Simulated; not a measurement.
A set of 12 reactions (isomerisation), with CCSD(T)/CBS values in kJ/mol:

| reaction | ΔE |
| --- | --- |
| `C=CCB(Cl)Cl` → `B[C@]1(Cl)C[C@H]1Cl` | 331.4 |
| `ClCC1=C[SiH2]1` → `[SiH3]C1=CC1Cl` | 40.9 |
| `NC1O[SiH2][Se]1` → `N[SiH2]C(=O)[SeH]` | 68.0 |
| `O[SiH2][GeH2][SH]` → `[SiH3][O][GeH2][SH]` | -38.8 |
| `[SiH3][NH][AlH][TeH]` → `N[SiH2][AlH][TeH]` | 110.1 |
| `[SiH3]OC[SiH2]Cl` → `C[SiH](Cl)[SiH2]O` | -108.6 |
| `C=C1[SiH2]C1=C` → `C=CC1=C[SiH2]1` | -50.2 |
| `[CH3][Ge][O][SiH3]` → `O=[CH][GeH2][SiH3]` | 229.9 |
| `C=N[SiH2][AlH][SiH3]` → `[SiH3][SiH2][N]1[CH2][AlH]1` | -26.0 |
| `OC(F)(S)[SiH2]Cl` → `CO[Si](F)(S)Cl` | -435.7 |
| `C=C(O)CS` → `COCC=S` | 73.0 |
| `BBCC` → `BCCB` | -20.6 |

Gas-phase electronic energies from the program, PBE0-D4/def2-TZVP geometries. CBS: MP2 limit from def2 TZ/QZ plus the TZ coupled-cluster correction, frozen cores. DFT in def2-TZVPP. B3LYP here is the variant with VWN-RPA as its local correlation; programs differ in this. def2 core potentials past Kr. For Ge, Se, Te outer-core shells are correlated without core-valence functions, which leaves a few kJ/mol of doubt a bond. Scalar relativity is left out up to krypton. One conformer a species, not always the lowest.

Problem. Give the mean, mean absolute and largest difference (level minus CCSD(T)/CBS, kJ/mol) for: PBE-D4, r2SCAN-D4, PBE0-D4, B3LYP-D4, ωB97M-V, B2PLYP, PBE, r2SCAN, B3LYP, MP2/def2-TZVPP, SCS-MP2/def2-TZVPP, CCSD/def2-TZVPP, MP2/def2-QZVPP, SCS-MP2/def2-QZVPP. (Best estimate.)

Solution. The calculation gave: 
```json
{"level": "PBE-D4", "mean": "-2.1", "mean absolute": "15.6", "largest": "38.9"}
{"level": "r2SCAN-D4", "mean": "-2.5", "mean absolute": "6.7", "largest": "-20.4"}
{"level": "PBE0-D4", "mean": "-1.4", "mean absolute": "9.7", "largest": "-23.0"}
{"level": "B3LYP-D4", "mean": "1.4", "mean absolute": "7.4", "largest": "-22.4"}
{"level": "ωB97M-V", "mean": "0.4", "mean absolute": "3.5", "largest": "11.5"}
{"level": "B2PLYP", "mean": "-0.1", "mean absolute": "5.0", "largest": "-15.8"}
{"level": "PBE", "mean": "-1.9", "mean absolute": "15.8", "largest": "39.6"}
{"level": "r2SCAN", "mean": "-2.5", "mean absolute": "6.7", "largest": "-20.5"}
{"level": "B3LYP", "mean": "1.8", "mean absolute": "10.1", "largest": "-25.7"}
{"level": "MP2/def2-TZVPP", "mean": "-3.5", "mean absolute": "6.8", "largest": "-16.5"}
{"level": "SCS-MP2/def2-TZVPP", "mean": "-1.8", "mean absolute": "5.5", "largest": "-14.1"}
{"level": "CCSD/def2-TZVPP", "mean": "0.5", "mean absolute": "4.6", "largest": "-10.1"}
{"level": "MP2/def2-QZVPP", "mean": "-3.2", "mean absolute": "8.4", "largest": "-20.5"}
{"level": "SCS-MP2/def2-QZVPP", "mean": "-1.7", "mean absolute": "5.8", "largest": "-12.0"}
```

The largest T1 diagnostic in the set is 0.015, for `O=[CH][GeH2][SiH3]` (customary mark 0.02).

CCSD(T)/CBS is a level of theory with its own doubt, and the functionals carry their triple-zeta basis error, so these figures describe this set and don't rank the functionals.

Wall-clock times of runs on species here (10 to 13 atoms): PBE-D4/def2-TZVPP single point (24 runs), 0.9 to 4.9 s each on 2 to 4 threads, plus one NVIDIA H100 GPU for one of the runs; r2SCAN-D4/def2-TZVPP single point (24 runs), 1.4 to 8 s each on 2 to 4 threads, plus one NVIDIA H100 GPU for one of the runs; B97M-V/def2-TZVPP single point (8 runs), 7.5 to 13 s each on 2 to 4 threads; wB97M-V/def2-TZVPP single point (24 runs), 2.7 to 19 s each on 2 to 4 threads, plus one NVIDIA H100 GPU for one of the runs; PBE0-D4/def2-TZVP relaxation (24 runs), 10 s to 4 min each on 2 to 4 threads, plus one NVIDIA H100 GPU for one of the runs; PBE0-D4/def2-TZVP vibrational analysis (8 runs), 2.3 to 7.9 min each on 2 to 4 threads. They ran on various AMD EPYC, Arm Neoverse and Intel Xeon processors (where recorded). Some hosts and some GPUs were shared with other jobs. The program was a development build.
